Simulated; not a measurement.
Species: Ni. Configuration: [Ne] 3s2 3p4 3d8 4s2 5s2 (not the ground configuration). Method: scalar-relativistic Kohn-Sham, LDA (Slater exchange, Perdew-Wang correlation), spin-polarised, spherical densities, point nucleus; open shells are filled with parallel spins first; computed with a radial shooting solver on a logarithmic mesh with Libxc functionals.

Radial electron density D(r) = 4 pi r^2 rho(r):

r (bohr)  D(r) (e/bohr)  spin D(r)
0.003741          2.365  0.0000467
0.00503           3.928   0.000116
0.006762          6.365   0.000308
0.009092          9.975   0.000847
0.01222           14.95    0.00236
0.0163            20.95    0.00638
0.02192           27.42     0.0173
0.02947           32.43     0.0447
0.03962           33.86      0.108
0.05327           31.07      0.239
0.07162           27.06      0.464
0.09629           27.39      0.753
0.1284            33.44      0.948
0.1727            38.15      0.861
0.2321            32.40      0.677
0.3121            20.71       1.33
0.4196            16.47       3.43
0.5642            19.10       5.43
0.7585            16.95       5.00
1.012             9.798       2.79
1.36              4.331      0.929
1.829             2.148      0.177
2.459             1.004   -0.00162
3.306            0.3893   -0.00431
4.444            0.4076    0.00766
5.975            0.4265   -0.00118
7.969            0.2007   -0.00586
10.71           0.03480   -0.00198
14.41          0.001914  -0.000168

D(r) has 4 maxima, at r = 0.0375, 0.174, 0.606, 5.30 bohr, and minima at 0.0821, 0.406, 3.70 bohr, inside which lie 2.11, 10.98, 26.10 electrons.

Timing: the run behind this needed 0.18 s of wall time on one thread (processor not recorded).
